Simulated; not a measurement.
The numbers below are computed, except where a source is named.
Species: the radium ion Ra18+. Configuration: [Xe] 4f14 5d2 (the NIST ground configuration). Code: a radial shooting solver on a logarithmic mesh with Libxc functionals. Model: scalar-relativistic Kohn-Sham, PBE, spin-polarised, spherical densities, point nucleus; open shells are filled with parallel spins first (spin-orbit coupling, left out, can overturn this in heavy ions).

Unscreened Slater integrals over Kohn-Sham orbitals (hartree). They are taken over the spin-up orbitals. Empty in this configuration: 6s.

| integral | value |
|---|---|
| F0(5d,5d) | 1.0407 |
| F2(5d,5d) | 0.55796 |
| F4(5d,5d) | 0.38517 |
| F0(5d,5p) | 1.0944 |
| F2(5d,5p) | 0.58171 |
| G1(5d,5p) | 0.72808 |
| G3(5d,5p) | 0.46406 |
| F0(5d,5s) | 1.1345 |
| G2(5d,5s) | 0.52570 |
| F0(5d,4f) | 1.2995 |
| F2(5d,4f) | 0.38005 |
| F4(5d,4f) | 0.19088 |
| G1(5d,4f) | 0.11353 |
| G3(5d,4f) | 0.11936 |
| G5(5d,4f) | 0.099836 |
| F0(5d,6s) | 0.81279 |
| G2(5d,6s) | 0.13946 |
| F0(5p,5p) | 1.1611 |
| F2(5p,5p) | 0.63063 |
| F0(5p,5s) | 1.2126 |
| G1(5p,5s) | 0.81435 |
| F0(5p,4f) | 1.4187 |
| F2(5p,4f) | 0.45945 |
| G2(5p,4f) | 0.14834 |
| G4(5p,4f) | 0.13552 |
| F0(5p,6s) | 0.83408 |
| G1(5p,6s) | 0.087948 |
| F0(5s,5s) | 1.2755 |
| F0(5s,4f) | 1.5306 |
| G3(5s,4f) | 0.18502 |
| F0(5s,6s) | 0.85069 |
| G0(5s,6s) | 0.057470 |
| F0(4f,4f) | 2.3791 |
| F2(4f,4f) | 1.2218 |
| F4(4f,4f) | 0.78755 |
| F6(4f,4f) | 0.57302 |
| F0(4f,6s) | 0.93016 |
| G3(4f,6s) | 0.046088 |
| F0(6s,6s) | 0.71175 |

Derived for the open shells (J is the average intra-shell exchange parameter used in DFT+U). 5d: Racah B = F2/49 - 5 F4/441 = 0.007020 hartree, C = 35 F4/441 = 0.03057 hartree, C/B = 4.35, F4/F2 = 0.690, J = (F2 + F4)/14 = 0.06737 hartree.

The calculation behind this took 0.42 s on one thread (processor not recorded).
